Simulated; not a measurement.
Consider the ligand exchange at the In–O bond: `C[O][In]([O]C)[O]C` + H₂S → `C[O][In]([SH])[O]C` + CH₃OH.

Computed with an electronic-structure code on PBE0-D4/def2-TZVP structures; ΔE is electronic, products minus reactants. CCSD(T)/CBS adds triple-zeta CCSD(T) − MP2 to the extrapolated MP2 energy (def2 sets, frozen cores). This one scheme is used for every species. Functionals use def2-TZVPP. Elements past krypton have def2 core potentials. For In outer-core shells are correlated without core-valence functions, which leaves a few kJ/mol of doubt a bond. Each species was taken in one conformer, which may not be the lowest.

| species | BLYP-D4 energy (Eh) |
| --- | --- |
| `C[O][In]([O]C)[O]C` | -535.56356 |
| H₂S | -399.40067 |
| `C[O][In]([SH])[O]C` | -819.25148 |
| CH₃OH | -115.73842 |

Q: Work out ΔE.

A: ΔE = (-819.25148) + (-115.73842) − (-535.56356) − (-399.40067) = -0.02567 Eh = -16.1 kcal/mol. CCSD(T)/CBS gives -17.8 kcal/mol.

Largest T1 diagnostic among the species: 0.017.

From BLYP to BHLYP (50 % exact exchange), in def2-TZVPP and without D4, ΔE moves by −2.9 kcal/mol. Leaving LDA and LC-ωPBE aside and taking each functional with its dispersion term where it has one, the values, not all of them listed here, spread over 4.1 kcal/mol, from HSE06-D4 to BLYP-D4. LDA lies −1.2 kcal/mol from PBE without D4.

Wall times of runs on species here (3 to 16 atoms): BLYP-D4/def2-TZVPP single point (4 runs), 0.2 to 2.7 s each on 2 threads, plus one NVIDIA H100 GPU for 2 of the runs; PBE0-D4/def2-TZVP vibrational analysis (4 runs), 2.9 s to 3.6 min each on 2 threads, plus one NVIDIA H100 GPU for 2 of the runs. The processor was AMD EPYC 7R13 (where recorded). Some hosts and some GPUs were shared, and the program was a development build.
